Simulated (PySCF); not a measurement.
**A survey of ³¹P NMR shifts**

PySCF calculation with GFN2-xTB geometry and σ from GIAO-PBE0/pcSseg-1; rapidly exchanging positions averaged, non-relativistic Hamiltonian, no solvent, a single conformation.

Shieldings were converted by a linear fit to measured shifts: ³¹P (scatter 18.1 ppm rms vs H3PO4, solution or neat liquid). A few per cent of atoms miss by over 2 rms, more outside the fitted compound classes.

(1) Give the ³¹P shifts of `COC1C=CPC=C1`, `FC(F)(F)c1ccpcn1`.

(2) Order these by ³¹P shift, lowest first.
A. C#Cc1pc(C)cs1
B. COc1scpc1[SiH3]
C. C#CP1CC(OC)C1
D. C[Si@@H](P)C#CCN
E. C#Cc1cpc(C)s1
F. COc1c[pH]c(C)c1

Answers

(1) 
| compound | environment | δ (ppm) |
| --- | --- | --- |
| COC1C=CPC=C1 | phosphorus bonded to 2 C, H, in a 6-membered ring | -85.7 |
| FC(F)(F)c1ccpcn1 | phosphorus bonded to 2 C, in a 6-membered ring | 203.6 |

(2) D (-220.3 ppm, phosphorus bonded to Si, 2 H), C (-82.5 ppm, phosphorus bonded to 3 C, in a 4-membered ring), F (-54.5 ppm, ring phosphorus), E (191.1 ppm, phosphorus bonded to 2 C, in a 5-membered ring), B (220.2 ppm, phosphorus bonded to 2 C, in a 5-membered ring), A (238.8 ppm, phosphorus bonded to 2 C, in a 5-membered ring).

Cost: 8 timed runs behind this (PBE0/pcSseg-1 NMR shielding; inputs of 13 to 17 atoms) took 26 s to 2.2 min of wall time each (median 41 s), on one thread of Arm Neoverse N1 or Arm Neoverse V1 (where recorded). Some hosts were shared with other jobs, which can slow a run.
